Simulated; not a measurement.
No52+, configuration [Kr] 4d10 4f3 5f1 (not the ground configuration). All-electron calculation, scalar-relativistic Kohn-Sham, OLYP, spin-unpolarised, spherical densities, finite nucleus; Fermi nuclear charge, rms radius 5.9 fm (estimated from 0.836 A^(1/3) + 0.57 fm). Program: a radial shooting solver on a logarithmic mesh with Libxc functionals.

Normalised radial functions P(r) = r R(r), r in bohr:

```
   r/bohr * 4s, o 4d, + 4f (the largest magnitude, 2.34, reaches the edge; | marks zero, & curves that meet)
0.0009349                             &    *
 0.001208                             &     *
  0.00156                             &     *
 0.002015                             &      *
 0.002603                             &       *
 0.003362                             &       *
 0.004378                             &       *
 0.005656                             &      *
 0.007306                             &     *
 0.009437                             &   *
  0.01219                             +&
  0.01575                         *   +o
  0.02034                     *       +  o
  0.02628                  *          +   o
  0.03394                  *          |+     o
  0.04384                      *      |+        o
  0.05664                             | *+          o
  0.07316                             |    +      *   o
   0.0945                             |         +   o  *
   0.1221                             |      o   *   +
   0.1577                       &     |                    +
   0.2037       *  o                  |                       +
   0.2652  * o                        |                      +
   0.3426        o *                  |                +
   0.4426                  o  *       |        +
   0.5717                         o * |  +
   0.7385                            o*+
    0.954                             &
    1.232                             &
    1.592                             &
```

4s: eigenvalue -4351.0 eV, 3 radial nodes at r = 0.0127, 0.0542, 0.146 bohr, <r> = 0.258 bohr, 90 % of the charge inside 0.367 bohr. 4d: eigenvalue -3323.0 eV, 1 radial node at r = 0.141 bohr, <r> = 0.279 bohr, 90 % of the charge inside 0.407 bohr. 4f: eigenvalue -2913.4 eV, 0 radial nodes, <r> = 0.257 bohr, 90 % of the charge inside 0.382 bohr.

The calculation behind this took 0.09 s of wall time on one thread (processor not recorded).
